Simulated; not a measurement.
Reactions of FH₃SiTe, SMILES `F[SiH2][TeH]`.

Computed with an electronic-structure code on PBE0-D4/def2-TZVP structures; ΔE is electronic, products minus reactants. CCSD(T)/CBS adds triple-zeta CCSD(T) − MP2 to the extrapolated MP2 energy (def2 sets, frozen cores). This one scheme is used for every species. Elements past krypton have def2 core potentials. For In, Te outer-core shells are correlated without core-valence functions, which leaves a few kJ/mol of doubt a bond. Each species was taken in one conformer, which may not be the lowest.

Problem. Order these by ΔE at CCSD(T)/CBS, lowest first. (Best estimate.)
A. `F[SiH2][TeH]` + H₂S → `S[SiH2][TeH]` + H–F
B. `F[SiH2][TeH]` + `[CH3][In]([NH2])[O][SiH3]` → `F[SiH2]O[SiH3]` + `[CH3][In]([NH2])[TeH]`
C. `F[SiH2][TeH]` + `O[SiH2]O` → `O[SiH2]O[SiH2]F` + H₂Te
D. `F[SiH2][TeH]` + `FC([SiH3])S` → `S[SiH2][TeH]` + `FC(F)[SiH3]`
E. `F[SiH2][TeH]` + `C=CC[SiH3]` → `[SiH3]C[SiH2][TeH]` + `C=CF`
F. `F[SiH2][TeH]` + `C#CN(C)[SiH2]F` → `CN([SiH2]F)[SiH2]F` + `C#C[TeH]`
G. `F[SiH2][TeH]` + `BCS` → `BCS[SiH2]F` + H₂Te
H. `F[SiH2][TeH]` + `CC(O)O` → `CC(O)(O)[TeH]` + `F[SiH3]`

Solution. B (-141.0 kJ/mol), C (-67.2 kJ/mol), F (-39.9 kJ/mol), G (-7.8 kJ/mol), A (+68.7 kJ/mol), D (+99.0 kJ/mol), H (+107.0 kJ/mol), E (+159.6 kJ/mol).

Largest T1 diagnostic: 0.014, for `[CH3][In]([NH2])[O][SiH3]`.

Wall times of runs on species here: PBE0-D4/def2-TZVP vibrational analysis (20 runs), 1.2 s to 3.1 min each. They ran on 2 to 4 threads of various AMD EPYC and Arm Neoverse processors (where recorded), plus one NVIDIA H100 GPU for 2 of the runs. Some shared hosts and GPUs; development build.
